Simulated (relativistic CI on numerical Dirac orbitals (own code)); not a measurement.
Cf30+: q coefficients and field-shift factors

Calculated at this level of theory: Dirac-Coulomb-Breit CI, separate exchange-only KLI orbitals for each configuration, derivatives by finite differences, unscaled Slater integrals, QED left out (own radial code, finite nucleus).

CI space (outside the closed core [Kr] 4d10 4f14): 5s2.5p6, 5s2.5p5.5d, 5s.5p6.5d, 5s2.5p5.5f, 5s.5p6.5f, 5p6.5d2, 5p5.5d3, 5p5.5d2.5f. Double excitations out of closed p, d and f shells are left out; levels of such configurations are missing from the list, as are those of other unlisted configurations, and high levels can miss mixing partners.

With x = (α/α₀)² − 1 an excitation energy changes as ω = ω₀ + qx; K = 2q/ω₀ is the relative enhancement. Terms are leading LS components, so labels can repeat. The field-shift factor is F = δν/δ⟨r²⟩ for the transition from the lowest level.

Lowest level 5s2.5p6 1S_0.

```
           Level  ω₀ (cm⁻¹)   q (cm⁻¹)      K  F (GHz/fm²)
5s2.5p5.5d 3P°_0     932392      50030  0.107         60.4
5s2.5p5.5d 3P°_1     960611      58820  0.122         62.1
5s2.5p5.5d 3F°_3     975992      52310  0.107         57.7
5s2.5p5.5d 3D°_2     983300      52360  0.107         60.6
5s2.5p5.5d 3F°_4    1097597     197400   0.36         76.2
5s2.5p5.5d 1D°_2    1111856     197400  0.355         80.9
5s2.5p5.5d 3D°_3    1142012     195700  0.343         83.3
5s2.5p5.5d 1P°_1    1244894     218700  0.351         58.8
5s2.5p5.5d 3F°_2    1787249  1.275e+06   1.43         -848
5s2.5p5.5d 1P°_1    1896223  1.231e+06    1.3         -801
5s2.5p5.5d 3P°_2    1934537  1.421e+06   1.47         -822
5s2.5p5.5d 3F°_3    1947345  1.418e+06   1.46         -824
 5s2.5p5.5f 3D_1    2302344     381000  0.331         -852
```

At this charge energies of transitions that change n are usually good to better than 1 %, and those within a shell (Δn = 0) to a few per cent.
